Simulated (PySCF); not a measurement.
Intended: singlet methylene (CH$_{2}$), singlet, geometry from GFN2-xTB, CCSD/6-311G** (PySCF).

The PySCF input:
```python
from pyscf import gto, scf, cc

mol = gto.Mole()
mol.atom = '''
C     0.00403916    0.00124078    0.16463541
H     0.00029648    0.87790816   -0.50085524
H     0.00029648    0.87790816   -0.50085524
H    -0.02453143   -0.88535285   -0.48695721
'''
mol.basis = '6-311g**'
mol.charge = 0
mol.spin = 0
mol.verbose = 4
mol.build()

mf = scf.RHF(mol)
mf.kernel()

mycc = cc.CCSD(mf)
mycc.kernel()
print('E(CCSD) = %.10f' % mycc.e_tot)
```

Output, abridged:

```
Traceback (most recent call last):
  File "input.py", line 14, in <module>
  File "site-packages/pyscf/gto/mole.py", line 2604, in build
  File "site-packages/pyscf/gto/mole.py", line 2392, in nelec
RuntimeError: Electron number 9 and spin 0 are not consistent
Note mol.spin = 2S = Nalpha - Nbeta, not 2S+1
```

Problem. Find the mistake and give the fix.

Solution. The line of atom 2 was pasted twice. The program stops before any SCF cycle: `RuntimeError: Electron number 9 and spin 0 are not consistent`. Mend: delete the second copy.
```diff
 mol.atom = '''
-C     0.00403916    0.00124078    0.16463541
-H     0.00029648    0.87790816   -0.50085524
-H     0.00029648    0.87790816   -0.50085524
-H    -0.02453143   -0.88535285   -0.48695721
+    C     0.004039    0.001241    0.164635
+    H     0.000296    0.877908   -0.500855
+    H    -0.024531   -0.885353   -0.486957
 '''
```
The mended run converges to -39.04900 Eh.
